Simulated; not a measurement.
Reactions of `BSB`.

Computed with an electronic-structure code on PBE0-D4/def2-TZVP structures; ΔE is electronic, products minus reactants. CCSD(T)/CBS adds triple-zeta CCSD(T) − MP2 to the extrapolated MP2 energy (def2 sets, frozen cores). This one scheme is used for every species, atoms too. Functionals use def2-TZVPP. Open shells (•) are unrestricted, without spin–orbit coupling. Spin–orbit coupling would lower the free atoms: a little for B, S. For Br, Ge outer-core shells are correlated without core-valence functions, so the limit isn't a true one: a few kJ/mol of doubt a bond, and 10 to 20 or more in all where bonds break to atoms. Scalar relativity is left out up to krypton. One conformer a species, not always the lowest.

| reaction | B2PLYP (kJ/mol) | PBE-D4 (kJ/mol) | MP2/CBS(def2) (kJ/mol) | CCSD(T)/CBS(def2) (kJ/mol) |
| --- | --- | --- | --- | --- |
| `BSB` + `N#CO` → `BOC#N` + `BS` | -63 | -53 | -54 | -58 |
| `BSB` → 2 B• + 4 H• + S• | 2342 | 2384 | 2371 | 2340 |
| `BSB` + `C[SiH](O)Br` → `BO[SiH](C)Br` + `BS` | -73 | -67 | -64 | -68 |
| `BSB` + CH₃SH → `BSC` + `BS` | -42 | -51 | -38 | -40 |
| `BSB` + `N[SiH2]CO` → `BN[SiH2]CO` + `BS` | -70 | -67 | -62 | -66 |
| `BSB` + `C[SiH2]N` → `BN[SiH2]C` + `BS` | -78 | -78 | -71 | -75 |
| `BSB` + `C=CS` → `BSC=C` + `BS` | -43 | -49 | -40 | -41 |
| `BSB` + `FC1N[SiH2]1` → `BN1[SiH2]C1F` + `BS` | -69 | -66 | -62 | -64 |
| `BSB` + `[CH3][GeH]([NH2])[F]` → `B[NH][GeH]([CH3])[F]` + `BS` | -76 | -74 | -68 | -72 |
| `BSB` + `OC(F)Cl` → `BOC(F)Cl` + `BS` | -61 | -54 | -53 | -57 |

Largest T1 diagnostic: 0.016, for `BOC#N`.

Wall-clock times of runs on species here (4 to 13 atoms): PBE-D4/def2-TZVPP single point (20 runs), 0.4 to 4.6 s each; PBE0-D4/def2-TZVP vibrational analysis (17 runs), 7.5 s to 4.8 min each. They ran on 2 to 4 threads of various AMD EPYC, Arm Neoverse and Intel Xeon processors (where recorded). Some hosts were shared, and the program was a development build.
